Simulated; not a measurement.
Trial structure: Hf(OH)4, multiplicity 3.

```xyz
9

Hf     0.0416    -0.2305    -0.0929
O      1.5379    -0.4158    -1.1176
H      2.1526     0.3183    -1.1334
O      0.4228     0.0213     1.7816
H      0.3599     0.9516     2.0462
O     -0.5838     1.4295    -0.5879
H     -1.0761     1.3721    -1.4289
O     -1.3317    -1.4770    -0.1682
H     -1.5233    -1.9695     0.7010
```
Charge 0, spin multiplicity 3.

Question: Does this structure survive relaxation with PBE0/def2-TZVP with def2 ECPs, unrestricted as run, and what comes out?

Answer: After 36 energy evaluations the energy has fallen by 81.2 kcal/mol and the molecule keeps its four Hf–O and four O–H bonds but changes shape, with O4 and O8 drawn close together; the centre is four-coordinate with largest angles of 147° and 147°. Four Hf···H contacts, short in the rough starting geometry but not real bonds, lengthen: Hf1–H3 (2.42 → 2.86 Å), Hf1–H5 (2.46 → 2.78 Å), Hf1–H7 (2.37 → 2.86 Å), Hf1–H9 (2.47 → 2.78 Å). The end point (C2): minimum.

Final geometry:
```xyz
9

Hf     0.1214     0.1752    -0.3015
O      1.9398     0.1454    -0.9274
H      2.8016    -0.0808    -1.2589
O      0.4625    -0.5650     1.6824
H      0.0387    -0.1738     2.4538
O     -0.9757     1.2455    -1.4634
H     -1.5413     1.8969    -1.8626
O     -1.4434    -0.8492     0.7482
H     -1.4037    -1.7943     0.9293
```

At this level the state lies 107.2 kcal/mol above the end found at multiplicity 1. At the end point <S²> = 2.01. Spin–orbit coupling is left out, which matters for heavy atoms. Bonds are judged by distance (1.2 times the sum of covalent radii, 1.32 for bridging hydrogen, 1.5 where pieces are held stiffly; atoms across a flat four-ring of two O, N, S or halogen bridges, and doubly bridged s-block atoms, are not joined).
